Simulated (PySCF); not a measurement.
Spectra and structures to be paired. Method: PySCF, TDDFT B3LYP/def2-SVPD, vertical, gas phase, core orbitals frozen in the response. Geometries: GFN2-xTB; one conformer of each isolated species. Triplets are in the Tamm–Dancoff approximation.

A. `O=[S@](C)/C=C/C(F)F`
B. `C=PN1CCCC1`
C. `CC(C)(C)NC#P`
D. `C#C[C@@H]([SiH3])/C(F)=C\F`

Lowest singlet levels (six at most, fewer where fewer were computed) with oscillator strengths:

1. 3.25 eV (f 0.000); 4.62 eV (f 0.012); 5.02 eV (f 0.002); 5.54 eV (f 0.001); 6.02 eV (f 0.003); 6.21 eV (f 0.034); T1 2.88 eV
2. 4.65 eV (f 0.180); 5.22 eV (f 0.023); 5.54 eV (f 0.009); 5.72 eV (f 0.030); 6.18 eV (f 0.018); 6.21 eV (f 0.017); T1 2.81 eV
3. 6.04 eV (f 0.058); 6.23 eV (f 0.004); 6.33 eV (f 0.010); 6.53 eV (f 0.087); 6.64 eV (f 0.016); 6.70 eV (f 0.017); T1 4.26 eV
4. 4.79 eV (f 0.058); 5.76 eV (f 0.018); 6.05 eV (f 0.012); 6.23 eV (f 0.055); 6.44 eV (f 0.021); 6.78 eV (f 0.059); T1 4.15 eV

Question: Which spectrum belongs to which structure?

Answer: 1 = C, 2 = B, 3 = D, 4 = A.
- A: S1 at 4.79 eV, HOMO→LUMO (96%); Löwdin shares by element: HOMO oxygen 47%, sulfur 30%, carbon 15% or more; LUMO carbon 66% or more, sulfur 9% (atoms not listed hold the other 25%); HOMO -7.05 and LUMO -1.39 eV.
- B: S1 at 4.65 eV, HOMO→LUMO (94%); Löwdin shares by element: HOMO carbon 33% or more, nitrogen 29%, phosphorus 14%, hydrogen 5% or more (atoms not listed hold the other 19%); LUMO phosphorus 47%, carbon 30% or more, nitrogen 12%; HOMO -5.71 and LUMO -0.84 eV.
- C: S1 at 3.25 eV, HOMO→LUMO (99%); Löwdin shares by element: HOMO phosphorus 44%, carbon 28% or more, nitrogen 21%; LUMO phosphorus 52%, carbon 30% or more, nitrogen 8%; HOMO -5.71 and LUMO -1.05 eV.
- D: S1 at 6.04 eV, HOMO→LUMO (57%), HOMO→LUMO+1 (15%), HOMO-1→LUMO (12%); Löwdin shares by element: HOMO carbon 56% or more, fluorine 12% or more (atoms not listed hold the other 32%); LUMO carbon 49% or more, silicon 16% (atoms not listed hold the other 35%); HOMO -7.06 and LUMO -0.39 eV.
A and B have S1 within 0.15 eV of each other; their strongest listed levels stand at 6.78 eV (f 0.059) and 4.65 eV (f 0.180).

Timing: 4 timed runs behind this (TDDFT B3LYP/def2-SVPD; inputs of 14 to 17 atoms) needed 35 to 72 s of wall time each, on one thread of Arm Neoverse N1 or Arm Neoverse V1 (where recorded). Some hosts were shared with other jobs, which can slow a run.
